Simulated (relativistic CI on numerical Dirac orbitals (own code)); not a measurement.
## Slater and spin-orbit integrals, Ds LXXXVII

Computed by Dirac-Coulomb-Breit CI, separate exchange-only KLI orbitals for each configuration, model QED, unscaled Slater integrals (own radial code, finite nucleus).

Slater integrals F^k, G^k are unscaled and averaged over j, outside the closed core [Ne]; ζ comes from projecting the Hamiltonian with its Breit term on Σ l·s of the shell.

- 3s²3p⁶3d⁶: F^2(3d,3d) = 972490, F^4(3d,3d) = 627730, ζ(3d) = 1.4634e+06 cm⁻¹; <r>(3d) = 0.1047, <r^2>(3d) = 0.01271 (bohr units).
- 3s²3p⁵3d⁷: ζ(3p) = 1.3593e+07, F^2(3d,3d) = 971900, F^4(3d,3d) = 627330, F^2(3p,3d) = 854790, G^1(3p,3d) = 916320, G^3(3p,3d) = 605930, ζ(3d) = 1.4573e+06 cm⁻¹; <r>(3p) = 0.1126, <r^2>(3p) = 0.01492, <r>(3d) = 0.1048, <r^2>(3d) = 0.01273 (bohr units).
- 3s²3p⁴3d⁸: F^2(3p,3p) = 832630, ζ(3p) = 1.3595e+07, F^2(3d,3d) = 971280, F^4(3d,3d) = 626900, F^2(3p,3d) = 854540, G^1(3p,3d) = 916410, G^3(3p,3d) = 605880, ζ(3d) = 1.4513e+06 cm⁻¹; <r>(3p) = 0.1126, <r^2>(3p) = 0.01493, <r>(3d) = 0.1048, <r^2>(3d) = 0.01274 (bohr units).

Problem. Give the Racah parameters of the d shell in 3s²3p⁶3d⁶.

Solution. B = F²/49 − 5F⁴/441 = 12730 cm⁻¹ and C = 35F⁴/441 = 49820 cm⁻¹.

Averages of the first 10 configurations, taken without configuration mixing, which lowers the lowest level and can move excited configurations by several eV; other configurations of the list can lie among them:

```csv
Configuration,Parity,States,Average energy above the lowest level (eV)
3s²3p⁶3d⁶,even,210,741.0
3s²3p⁵3d⁷,odd,720,2443.2
3s²3p⁴3d⁸,even,675,4159.4
3s3p⁶3d⁷,even,240,4574.1
3p⁶3d⁸,even,45,8426.6
3s3p⁵3d⁸,odd,540,6273.4
3s²3p⁶3d⁵4s,even,504,5075.6
3s²3p⁶3d⁵4p,odd,1512,5892.0
3s²3p⁴3d⁷4s,even,3600,8466.5
3s²3p⁶3d⁵4d,even,2520,6556.6
```

The calculation behind this took 1.9 s of wall time on one thread (processor not recorded).
